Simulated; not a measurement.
Species: Sn VI. Configuration: [Kr] 4d8 5s1 (not the ground configuration). Method: scalar-relativistic Kohn-Sham, BLYP, spin-polarised, spherical densities, finite nucleus; open shells are filled with parallel spins first (spin-orbit coupling, left out, can overturn this in heavy ions); Fermi nuclear charge, rms radius 4.6519 fm; computed with a radial shooting solver on a logarithmic mesh with Libxc functionals.

Normalised radial functions P(r) = r R(r), r in bohr:

| r | 4d up | 5s down |
|---|---|---|
| 0.002645 | 0.0000 | 0.0539 |
| 0.003472 | 0.0001 | 0.0664 |
| 0.004593 | 0.0002 | 0.0809 |
| 0.006029 | 0.0003 | 0.0960 |
| 0.007978 | 0.0008 | 0.1110 |
| 0.01047 | 0.0016 | 0.1225 |
| 0.01385 | 0.0035 | 0.1269 |
| 0.01819 | 0.0072 | 0.1182 |
| 0.02387 | 0.0146 | 0.0904 |
| 0.03158 | 0.0295 | 0.0364 |
| 0.04146 | 0.0566 | -0.0400 |
| 0.05485 | 0.1055 | -0.1295 |
| 0.072 | 0.1825 | -0.1958 |
| 0.09526 | 0.2968 | -0.1955 |
| 0.125 | 0.4308 | -0.0920 |
| 0.1654 | 0.5505 | 0.1036 |
| 0.2172 | 0.5742 | 0.2771 |
| 0.2873 | 0.4139 | 0.2786 |
| 0.3771 | 0.0437 | 0.0338 |
| 0.499 | -0.4738 | -0.3248 |
| 0.655 | -0.9127 | -0.4667 |
| 0.8667 | -1.0874 | -0.1862 |
| 1.138 | -0.9390 | 0.3578 |
| 1.505 | -0.6027 | 0.7966 |
| 1.976 | -0.2869 | 0.8303 |
| 2.614 | -0.0893 | 0.5289 |
| 3.431 | -0.0172 | 0.2057 |
| 4.54 | -0.0016 | 0.0414 |
| 5.959 | -0.0001 | 0.0041 |

4d up: eigenvalue -93.039 eV, 1 radial node at r = 0.387 bohr, <r> = 1.02 bohr, 90 % of the charge inside 1.55 bohr. 5s down (empty): eigenvalue -61.589 eV, 4 radial nodes at r = 0.0363, 0.144, 0.387, 0.957 bohr, <r> = 1.90 bohr, 90 % of the charge inside 2.70 bohr.

Cost: the calculation behind this took 0.2 s of wall time on one thread (processor not recorded).
